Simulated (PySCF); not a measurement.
Method used: delta-SCF UKS SCAN, pcX-2 on the ionised atom, pcseg-1 elsewhere, spin-free X2C (PySCF 2.14.0). Geometries: GFN2-xTB; isolated species, one conformer each. Kα1 is taken as the energy difference of the 1s-hole and 2p3/2-hole states at the ground state's geometry. For 2p shells one spin-free hole was relaxed; a mean-field spin–orbit operator and the ground-state splitting of the three 2p orbitals were then diagonalised within the shell. The shell's mean is (2 × 2p3/2 + 2p1/2)/3, and the degeneracies 2j + 1 give areas of 2:1.

| site | Si 2p3/2 (eV) |
| --- | --- |
| silicon in `C=CC[SiH2]F` | 107.78 |
| silicon in `F[C@@H]1[Si@H](C)C1` | 106.57 |
| Si3 in `[CH3:1][O:2][Si@H:3]([NH2:4])[SiH3:5]` | 106.89 |
| Si5 in `[CH3:1][Si@H:2]([NH2:3])[O:4][SiH3:5]` | 107.20 |

Q: What are the Si 1s binding energies, and the Kα1 emission energies that follow?

A: 
| site | bonded to | 1s (eV) | 2p3/2 (eV) | Kα1 = 1s − 2p3/2 (eV) |
| --- | --- | --- | --- | --- |
| silicon in `F[C@@H]1[Si@H](C)C1` | 3 C and H | 1846.30 | 106.57 | 1739.73 |
| Si3 in `[CH3:1][O:2][Si@H:3]([NH2:4])[SiH3:5]` | O, N, H and Si | 1846.83 | 106.89 | 1739.94 |
| Si5 in `[CH3:1][Si@H:2]([NH2:3])[O:4][SiH3:5]` | O and 3 H | 1847.10 | 107.20 | 1739.90 |
| silicon in `C=CC[SiH2]F` | F, C and 2 H | 1847.64 | 107.78 | 1739.86 |

Ranges: 1s 1.34 eV, 2p3/2 1.21 eV, Kα1 0.21 eV. A straight-line fit of 1s on 2p3/2 has slope 1.07.

```tsv
site	Cl 2p3/2 (eV)
chlorine in `C[C@]1(Cl)C=CC1`	205.39
chlorine in `C=C(C)/C=C/Cl`	206.16
chlorine in `Cl[C@@H]1CC12CC2`	205.73
```

Q: What are the Cl 1s binding energies, and the Kα1 emission energies that follow?

A: 
```
                          site  bonded to  1s (eV)  2p3/2 (eV)  Kα1 = 1s − 2p3/2 (eV)
 chlorine in `C[C@]1(Cl)C=CC1`          C  2827.98      205.39                2622.59
chlorine in `Cl[C@@H]1CC12CC2`          C  2828.33      205.73                2622.60
   chlorine in `C=C(C)/C=C/Cl`          C  2828.77      206.16                2622.61
```

Ranges: 1s 0.79 eV, 2p3/2 0.77 eV, Kα1 0.02 eV.

Timing: 7 timed runs behind this (inputs of 12 to 14 atoms) took 38 s to 2 min of wall time each (median 68 s), on one thread of Arm Neoverse N1 or Arm Neoverse V1 (where recorded). Some hosts were shared with other jobs, which can slow a run.
